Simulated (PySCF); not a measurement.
C4H7ClO2S.
Numbering: `[CH3:1]/[C:2]([Cl:3])=[CH:4]/[S:5]([CH3:6])(=[O:7])=[O:8]` (hydrogens: H9, H10, H11 on C1; H12 on C4; H13, H14, H15 on C6)

All values: B3LYP/def2-SVPD (PySCF, non-relativistic), on one gas-phase PBE0-D3(BJ)/def2-SVP geometry that isn't relaxed in the solvent. The solvent is an IEF-PCM continuum (Bondi radii, 1.10 Å for H, scaled by 1.2). Only the electrostatic response of the medium enters.

Gas phase at B3LYP/def2-SVPD: HOMO -8.01 eV, LUMO -1.74 eV, dipole 5.31 D.

Problem. What does the continuum do to the energy, the frontier levels and the dipole at B3LYP/def2-SVPD in benzene and acetone?

Solution. 
```json
{"solvent": "benzene", "ε": "2.271", "E(solvent) − E(gas) (kcal/mol)": "-5.27", "polarisation term (kcal/mol)": "-5.77", "distortion of the solute (kcal/mol)": "0.50", "HOMO (eV)": "-7.91", "LUMO (eV)": "-1.60", "dipole (D)": "6.06"}
{"solvent": "acetone", "ε": "20.49", "E(solvent) − E(gas) (kcal/mol)": "-11.12", "polarisation term (kcal/mol)": "-13.50", "distortion of the solute (kcal/mol)": "2.38", "HOMO (eV)": "-7.81", "LUMO (eV)": "-1.50", "dipole (D)": "6.97"}
```

The polarisation term is half the interaction of the solute with the surface charges that it induces; the rest is the cost of distorting the solute's density. The sum is the electrostatic part of solvation alone. From benzene to acetone the lowering changes by a factor 2.11, Onsager's factor (ε − 1)/(2ε + 1) by 2.02 and ε itself by 9.0.

Problem. Which radius a makes the point-dipole formula ΔE = −[(ε − 1)/(2ε + 1)]·μ²/a³ give the value in acetone, with the gas-phase dipole?

Solution. μ = 2.090 au and |ΔE| = 0.01772 Eh give a = 2.57 Å; the farthest nucleus lies 3.34 Å from the centroid of the nuclei, so such a sphere wouldn't even hold the nuclei. The formula assumes a rigid point dipole at the centre of a sphere.

Problem. How does the static polarisability (B3LYP/def2-SVPD, frozen core, with the continuum's full static response) change?

Solution. 
```json
{"medium": "gas", "isotropic (au)": "91.9", "principal values (au)": "73.5, 89.7, 112.6", "⟨r²⟩ of the electrons (bohr²)": "1405.0"}
{"medium": "benzene", "isotropic (au)": "105.3", "principal values (au)": "83.6, 103.1, 129.1", "⟨r²⟩ of the electrons (bohr²)": "1404.9"}
{"medium": "acetone", "isotropic (au)": "124.0", "principal values (au)": "100.1, 121.7, 150.3", "⟨r²⟩ of the electrons (bohr²)": "1404.8"}
```

The isotropic value in acetone is 1.35 times the gas-phase one; no cavity-field correction is applied. ⟨r²⟩ is taken about the centre of nuclear charge.

Conformer computed: `[CH3:1]/[C:2]([Cl:3])=[CH:4]/[S:5]([CH3:6])(=[O:7])=[O:8]`: C2–C4–S5–C6 -68°.

Run times: 3 timed runs behind this (TDDFT B3LYP/def2-SVPD; inputs of 15 atoms) took 34 to 44 s of wall time each, on one thread (processor not recorded).
